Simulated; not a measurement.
Reactions of C2H7BO3 (`CCOB(O)O`).

Gas-phase electronic energies from the program, PBE0-D4/def2-TZVP geometries. CBS: MP2 limit from def2 TZ/QZ plus the TZ coupled-cluster correction, frozen cores. This one scheme is used for every species. DFT in def2-TZVPP. For Ge outer-core shells are correlated without core-valence functions, which leaves a few kJ/mol of doubt a bond. Scalar relativity is left out up to krypton. Each species was taken in one conformer, which may not be the lowest.

```
                                                                reaction  CCSD(T)/CBS(def2) (kcal/mol)
                       `CCOB(O)O` + `O[SiH2]F` → `CO[SiH2]F` + `COB(O)O`                          16.5
`CCOB(O)O` + `[CH3][Al]([CH3])[OH]` → `[CH3][Al]([CH3])[O]B(O)O` + `CCO`                          -1.0
             `CCOB(O)O` + `O=Cc1ccc[nH]1` → `OB(O)c1ccc[nH]1` + `CCOC=O`                             ?
                                         `CCOB(O)O` + H₂ → `OBO` + `CCO`                          25.1
                                 `CCOB(O)O` + `NBN` → `CCNBN` + `OB(O)O`                          -3.3
                    `CCOB(O)O` + `[OH][GeH3]` → `OB(O)[O][GeH3]` + `CCO`                          -1.6
                         `CCOB(O)O` + `N[SiH3]` → `CCN[SiH3]` + `OB(O)O`                             ?
                       `CCOB(O)O` + `COC(=O)O` → `COC(=O)OC` + `COB(O)O`                          13.5
```

**Question.** Fill in the missing values. (Best estimate.)

**Answer.** The program gave: `CCOB(O)O` + `O=Cc1ccc[nH]1` → `OB(O)c1ccc[nH]1` + `CCOC=O`: +16.2 kcal/mol; `CCOB(O)O` + `N[SiH3]` → `CCN[SiH3]` + `OB(O)O`: -2.6 kcal/mol.

Largest T1 diagnostic: 0.014, for `CCOC=O`.

Wall-clock times of runs on species here (2 to 15 atoms): PBE0-D4/def2-TZVPP single point (21 runs), 0.05 to 10 s each on 2 to 4 threads, plus one NVIDIA H100 GPU for 4 of the runs; PBE0-D4/def2-TZVP vibrational analysis (14 runs), 0.15 s to 5 min each on 2 to 4 threads, plus one NVIDIA H100 GPU for one of the runs. They ran on various AMD EPYC, Arm Neoverse and Intel Xeon processors (where recorded). Some hosts and some GPUs were shared, so the times are rough. The program was a development build.
